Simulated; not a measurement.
The nobelium ion No4+, 98 electrons, occupied as [Hg] 5f12 6p5.75 6f0.25 (fractional occupations, a model configuration).

All-electron calculation, scalar-relativistic Kohn-Sham, B86b exchange with PBE correlation, spin-polarised, spherical densities, point nucleus; open shells are filled with parallel spins first (spin-orbit coupling, left out, can overturn this in heavy ions). Program: a radial shooting solver on a logarithmic mesh with Libxc functionals.

Energy parts (hartree):
total: -36590.6949
kinetic: 45547.0195
electron-nucleus: -94787.7986
Hartree: 13222.5187
exchange-correlation: -572.4346

Orbitals (lengths in bohr, moments of r in powers of bohr):
orbital,occ.,eigenvalue (hartree),<1/r>
1s up,1,-5532.193,151.4
1s down,1,-5532.192,151.4
2s up,1,-1079.318,35.68
2s down,1,-1079.317,35.68
2p up,3,-856.5199,27.63
2p down,3,-856.5190,27.63
3s up,1,-282.4514,12.96
3s down,1,-282.4389,12.96
3p up,3,-222.1155,10.75
3p down,3,-222.1019,10.75
3d up,5,-178.6155,9.832
3d down,5,-178.6046,9.832
4s up,1,-77.41650,5.675
4s down,1,-77.40831,5.674
4p up,3,-57.83458,4.814
4p down,3,-57.82791,4.814
4d up,5,-41.25426,4.337
4d down,5,-41.24672,4.337
4f up,7,-24.70857,3.997
4f down,7,-24.69650,3.997
5s up,1,-19.37918,2.636
5s down,1,-19.34291,2.638
5p up,3,-13.07254,2.219
5p down,3,-13.02703,2.221
5d up,5,-7.33130,1.871
5d down,5,-7.27989,1.873
6s up,1,-4.16536,1.138
6s down,1,-4.11894,1.135
6p up,3,-2.63492,0.8895
6p down,2.75,-2.59886,0.8854
5f up,7,-2.07893,1.355
5f down,5,-2.02750,1.352
6d up,0,-1.36881,0.6175
6d down,0,-1.34374,0.6152
7s up,0,-1.33987,0.4840
7s down,0,-1.31541,0.4863
7p up,0,-0.98797,0.3869
7p down,0,-0.95701,0.3918
6f up,0.25,-0.62815,0.3230
7f up,0,-0.38224,0.1991

The highest occupied level is 6f up at -17.093 eV. The configuration is held as typed, so some empty levels lie below it. Summed over all electrons, <r^2> = 46.82 bohr^2, which gives a Langevin (diamagnetic) susceptibility term of -37.1 x 10^-6 cm^3/mol.

Timing: the calculation behind this took 0.42 s (wall time) on one thread (processor not recorded).
